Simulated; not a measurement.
One molecule, several partners

C₂H₃N (SMILES CC#N) beside different partners, each pair relaxed from a docking trial to one local arrangement, named by its closest contact against the van der Waals radii; a more strongly bound one may exist. Pairs that react, share a proton or have a doubtful reference are left out. Counterpoise interaction energies from the frozen fragments; negative means bound. Gas-phase electronic energies, without zero-point energy, by CCSD(T) at an estimated basis limit (MP2 extrapolated from triple and quadruple zeta, plus CCSD(T) − MP2 in triple zeta); the program, def2-TZVPPD and QZVPPD, frozen cores, on PBE0-D4/def2-TZVP (TZVPD for anions) structures. Extrapolation: Hartree–Fock as exp(−7.88 √X), correlation as X^−2.97.

```csv
partner,"closest contact, atom of C₂H₃N first (Å)",Hartree–Fock limit (kJ/mol),interaction energy (kJ/mol)
H₂S,N···H 2.29,-4.9,?
HF,N···H 1.76,-31.9,-38.7
SiH₄,C···Si 3.86,2.4,-3.0
Cl⁻,H···Cl 2.26,-48.2,-60.3
HCl,N···H 1.93,-14.4,-24.2
HBr,N···H 1.96,-10.1,-21.5
```

Problem. What is the interaction energy with H₂S? (An estimate is asked for; the value comes from the calculation.)

Solution. By the calculation: -11.5 kJ/mol. It counts from the two fragments frozen as in the pair.

T1 diagnostic: at most 0.013. The filled d shells of Br are correlated in sets not built for that, so values that involve them are less sure.

For scale, one of the runs: CCSD(T)/def2-TZVPPD, 278 basis functions, launched by `dft run in.yaml --threads 4 --pin off --events-out ev --progress --plain --max-ram 9574MiB`. Hardware: 4 CPU threads of an AMD EPYC 9R45, shared host. Wall time 38 s; peak host memory 7.6 GiB.
